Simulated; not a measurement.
C$_{2}$H$_{5}$InO, 9 atoms. Charge 0, multiplicity 1. Correlated methods include outer-core shells of In, which these sets cover unevenly. In takes the def2 core potential. The bonds changed during the relaxation, so this is another structure than the one it started from. All runs use 2 threads of an Arm Neoverse V1 on a shared host. Correlated methods freeze the cores.

**Question.** Give the basis size and wall time and peak host memory of each of these runs. RKS r2SCAN-D4/def2-TZVPP energy and forces; RHF-MP2/def2-QZVPP energy; RKS ωB97M-V/def2-SVP energy; direct RPA on PBE orbitals/def2-TZVPP energy; RKS PBE0-D4/def2-TZVP frequencies; RKS B3LYP-D4/def2-TZVPP energy and forces; RKS PBE0-D4/def2-SVP energy; RKS r2SCAN0-D4/def2-TZVPP energy; RHF-CCSD(T)/def2-TZVPP energy; RHF-CCSD(T)/def2-SVP energy; RKS LC-ωPBE/def2-TZVPP energy; RKS PBE0-D4/def2-TZVP relaxation (14 steps). (Best estimate.)

**Answer.** The program gave: Other jobs shared the machine, so times are rough.

| level | job | functions | wall time | peak host memory (GiB) |
| --- | --- | --- | --- | --- |
| RKS PBE0-D4/def2-SVP | energy | 93 | 1.4 s | 0.39 |
| RKS LC-ωPBE/def2-TZVPP | energy | 213 | 3.7 s | 0.39 |
| RKS B3LYP-D4/def2-TZVPP | energy and forces | 213 | 6.5 s | 0.5 |
| RKS ωB97M-V/def2-SVP | energy | 93 | 6.5 s | 0.39 |
| RKS r2SCAN0-D4/def2-TZVPP | energy | 213 | 6.5 s | 0.47 |
| RKS r2SCAN-D4/def2-TZVPP | energy and forces | 213 | 7 s | 0.26 |
| RHF-CCSD(T)/def2-SVP | energy | 93 | 7.5 s | 0.4 |
| direct RPA on PBE orbitals/def2-TZVPP | energy | 213 | 9 s | 0.52 |
| RHF-MP2/def2-QZVPP | energy | 403 | 29 s | 2 |
| RKS PBE0-D4/def2-TZVP | relaxation (14 steps) | 173 | 65 s | 0.41 |
| RKS PBE0-D4/def2-TZVP | frequencies | 173 | 3 min | 0.43 |
| RHF-CCSD(T)/def2-TZVPP | energy | 213 | 3 min | 3.5 |

B3LYP here is the variant with VWN-RPA as its local correlation; programs differ in this. LC-ωPBE has ω = 0.4 bohr⁻¹.
